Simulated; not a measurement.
Ideal-gas functions of FGeH₃SSi, SMILES `F[SiH]1[S][GeH2]1` at 500 K and 1 bar, from a frequency run at PBE0-D4/def2-TZVP.

Molar mass 154.79 g/mol, point group C1 (symmetry number 1), electronic degeneracy 1, moments of inertia 120.535, 247.05, 331.243 u Å². Harmonic wavenumbers (cm⁻¹, unscaled): 160, 233, 282, 378, 446, 524, 548, 584, 694, 821, 852, 911, 2160, 2175, 2265.

Use S(trans) = R[1.5 ln M + 2.5 ln T − 1.1517]; rotational temperatures θ = 24.2544 K / I; S(rot) = R[ln(√π/σ · √(T³/θAθBθC)) + 1.5]; for each mode x = 1.438777 ν̃/T, S = R[x/(eˣ − 1) − ln(1 − e⁻ˣ)] and H = RT x/(eˣ − 1); 1 cm⁻¹ = 0.0119627 kJ/mol; R = 8.31446 J/(mol·K).

Question: By hand: the entropy, in J/(mol·K).

Answer: Translation 182.5. Rotation: θ = 0.2012, 0.0982, 0.0732 K, giving 121.9. Vibration, mode by mode: 14.84, 11.79, 10.28, 8.01, 6.79, 5.65, 5.34, 4.91, 3.82, 2.86, 2.67, 2.34, 0.12, 0.12, 0.09, in all 79.6. Electronic 0.0. Sum 384.0 J/(mol·K).

Question: By hand: H − E and G − E in kJ/mol, counted from the electronic energy.

Answer: Zero-point energy ½ × 13033 × 0.0119627 = 78.0; thermal vibration 22.6; translation, rotation and pV give 4 RT = 16.6. H − E = 117.2 kJ/mol, and G − E = 117.2 − 500 × 384.0/1000 = -74.8 kJ/mol.

Vibration gives 21 % of the entropy. The sum counts one conformer and one mirror image; others add a mixing term.

Wall times of runs on this molecule (7 atoms): PBE0-D4/def2-TZVP relaxation, 29 s; PBE0-D4/def2-TZVP vibrational analysis, 2 min. They ran on 2 threads of AMD EPYC 7B13. The hosts were shared with other jobs. The program was a development build.
